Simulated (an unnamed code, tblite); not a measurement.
Forces on Cu(CO)(OMe) (C₂H₃CuO₂) at its PBE-D4/def2-SVP geometry. The state is a singlet with charge 0.

The xTB rows come from tblite.

GFN1-xTB (tblite), largest force 2.15 eV/Å:

```xyz
8
positions Å, forces eV/Å
Cu    0.857    0.815   -0.500   -0.528   -0.625   -0.486
C     2.063    2.095   -0.360    1.450    1.559    0.291
O     2.840    2.932   -0.192   -1.025   -1.108   -0.246
O    -0.345   -0.457   -0.630    0.530    0.655    0.715
C    -1.161   -1.175    0.229   -0.926   -0.892    0.353
H    -1.871   -0.531    0.810    0.405   -0.216   -0.349
H    -0.592   -1.778    0.984   -0.166    0.344   -0.428
H    -1.792   -1.901   -0.341    0.259    0.283    0.149
```

GFN2-xTB (tblite), largest force 1.36 eV/Å:

```
Cu -0.410 -0.475 -0.311
C 0.558 0.647 0.409
O -0.896 -0.982 -0.296
O 0.400 0.507 0.619
C -0.435 -0.389 0.303
H 0.462 -0.147 -0.371
H -0.096 0.401 -0.448
H 0.417 0.438 0.094
```

PBE0-D4/def2-TZVP (unnamed code), largest force 2.99 eV/Å:

```
Cu -0.098 -0.097 0.040
C 2.008 2.170 0.464
O -1.946 -2.104 -0.455
O -0.177 -0.169 0.127
C -0.344 -0.285 0.355
H 0.408 -0.274 -0.335
H -0.225 0.347 -0.422
H 0.373 0.412 0.226
```

Wall-clock times with 8 atoms in the input: PBE0-D4/def2-TZVP single point in the unnamed code, 3.3 s on 4 threads on Arm Neoverse V2. The times give a sense of scale. The hosts were shared, and the unnamed code was a development build.
